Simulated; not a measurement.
Trial structure: Ga(Me)2 (intended: SMILES [CH3][Ga][CH3]), torsions set: C2-Ga1-C6-H7 = 0 deg, C6-Ga1-C2-H3 = 60 deg.

```xyz
9

Ga     0.7134    -0.1153     0.8556
C      1.4223     0.1953    -1.1637
H      1.0578     1.1376    -1.5784
H      1.1164    -0.6141    -1.8271
H      2.5142     0.2267    -1.1318
C     -1.4217    -0.2049     1.1761
H     -1.9307    -0.0742     0.2168
H     -1.7310     0.6046     1.8430
H     -1.7408    -1.1559     1.6095
```
Charge 0, spin multiplicity 2.

Q: Describe the outcome of relaxing it with PBE0/def2-TZVP, unrestricted as run.

A: After 8 energy evaluations the energy has fallen by 6.32 kcal/mol and the intended bonds are there. The end point (Cs): first-order saddle, 47i cm⁻¹. The set torsions now read 1, 58°. The lowest imaginary mode moves mainly H8, H9, H7.
Displaced along the imaginary mode, the structure relaxes by a further 0.11 kcal/mol and now the bonds are those of the previous point (now against before: another conformation, C–Ga–C–H torsions 58/59/60/179/180° against 1/58/59/120/122/180°). The end point (Cs): minimum. The set torsions now read 58, 58°.

Final geometry:
```xyz
9

Ga     0.6361    -0.4279     0.7091
C      1.3557     0.2526    -1.0271
H      1.1245     1.3191    -1.1132
H      0.8510    -0.2679    -1.8473
H      2.4312     0.1131    -1.1271
C     -1.3207    -0.2419     1.0716
H     -1.8785    -0.7499     0.2786
H     -1.5861     0.8198     1.0419
H     -1.6172    -0.6544     2.0350
```

At the end point <S²> = 0.75. Bonds are judged by distance (1.2 times the sum of covalent radii, 1.32 for bridging hydrogen, 1.5 where pieces are held stiffly; atoms across a flat four-ring of two O, N, S or halogen bridges, and doubly bridged s-block atoms, are not joined).
